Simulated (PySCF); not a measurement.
Zn(SeH)(SiH3) (H4SeSiZn), SMILES [SiH3][Zn][SeH]. Heavy atoms are numbered as in [Zn:1]([SeH:2])[SiH3:4]. Hydrogens are named by the atom that carries them.

Geometry optimised at B3LYP-D3(BJ)/def2-SVP. Other conformers were not sampled.

Method: PySCF with PBE/def2-TZVPD.

Mulliken values depend strongly on the basis, most of all with diffuse functions as here. Atomic charges (e), one atom of each kind:

| atom | meta-Löwdin | IAO | Mulliken |
|---|---|---|---|
| Zn1 | ? | 1.02 | -0.11 |
| Se2 (SeH) | -0.63 | -0.68 | -0.21 |
| H on Se2 | 0.07 | 0.06 | 0.15 |
| Si4 (SiH3) | ? | -0.17 | 0.31 |
| H on Si4 | ? | -0.08 | -0.05 |

Q: Fill in the missing entries. (Estimate from the structure and the level; the computed values follow.)

A: 
- Zn1, meta-Löwdin: 0.92
- Si4 (SiH3), meta-Löwdin: -0.21
- H on Si4, meta-Löwdin: -0.05
